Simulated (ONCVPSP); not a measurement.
**Building the ONCV potential for bismuth (PBE, scalar-relativistic).**

ONCVPSP 4.0.1 was run on this input:

```
# ATOM AND REFERENCE CONFIGURATION
# atsym  z   nc   nv     iexc    psfile
  Bi 83.00   11    4        4      upf
#
#   n    l    f
    1    0    2.00
    2    0    2.00
    2    1    6.00
    3    0    2.00
    3    1    6.00
    3    2   10.00
    4    0    2.00
    4    1    6.00
    4    2   10.00
    4    3   14.00
    5    0    2.00
    5    1    6.00
    5    2   10.00
    6    0    2.00
    6    1    3.00
#
# PSEUDOPOTENTIAL AND OPTIMIZATION
# lmax
    2
#
#   l,   rc,      ep,       ncon, nbas, qcut
    0    1.65    0.00    4    8    5.00
    1    1.60    0.00    4    7   10.50
    2    1.25    0.00    4    9    7.10
#
# LOCAL POTENTIAL
# lloc, lpopt,  rc(5),   dvloc0
    4    5    0.85    0.00
#
# VANDERBILT-KLEINMAN-BYLANDER PROJECTORs
# l, nproj, debl
    0    3    3.10
    1    2    0.50
    2    2    0.50
#
# MODEL CORE CHARGE
# icmod, fcfact, rcfact
    3    5.00    1.55
#
# LOG DERIVATIVE ANALYSIS
# epsh1, epsh2, depsh
   -5.00    5.00    0.04
#
# OUTPUT GRID
# rlmax, drl
    6.00    0.01
#
# TEST CONFIGURATIONS
# ncnf
    4
# nvcnf
#   n    l    f
    4
    5    1    6.00
    5    2   10.00
    6    0    2.00
    6    1    2.00
#
    4
    5    1    6.00
    5    2   10.00
    6    0    2.00
    6    1    1.00
#
    4
    5    1    6.00
    5    2   10.00
    6    0    2.00
    6    1    0.00
#
    4
    5    1    6.00
    5    2   10.00
    6    0    1.00
    6    1    0.00
#
```

Command:

```bash
oncvpsp.x < Bi.dat > Bi.out
```

Resulting log (shortened: citation, most of the input echo, consistency checks and plot data are left out):

```
[... start of the log left out ...]
    4    0    2.00    -3.3177485E+01
    4    1    6.00    -2.5065335E+01
    4    2   10.00    -1.5804416E+01
    4    3   14.00    -5.6076719E+00
    5    0    2.00    -5.7986858E+00
    5    1    6.00    -3.5227282E+00
    5    2   10.00    -9.9525491E-01
    6    0    2.00    -5.3201880E-01
    6    1    3.00    -1.6798113E-01

Reference configufation results
  iterations    22
  all-electron total energy (Ha)   -2.15307709D+04

Begin loop to  construct optimized pseudo wave functions
and semi-local pseudopoentials for all angular momenta

   Wellstate for l =  0  n =  8
     eigenvalue =   2.5680
     asymptotic potential =   3.0680
     half-point radius =  3.5310

   Wellstate for l =  0  n =  9
     eigenvalue =   5.6680
     asymptotic potential =   6.1680
     half-point radius =  3.2743

Calculating optimized projector #   1

 for l=   0

    Fraction of norm inside rc  0.240860
    Optimizing pswf for qcut=   5.00 a_B^-1,  ecut=  12.48 Ha
    Residual kinetic energy error=  1.40D-04 Ha
 ERROR pspot:  first pseudo wave function has node,          program will stop
 ERROR pspot: try changing psp parameters for this l
```

The run stopped because the optimised pseudo-wave of the first projector has a node, so the radial equation cannot be inverted for a potential.

The run took about 0.27 s on one core of a shared server CPU.
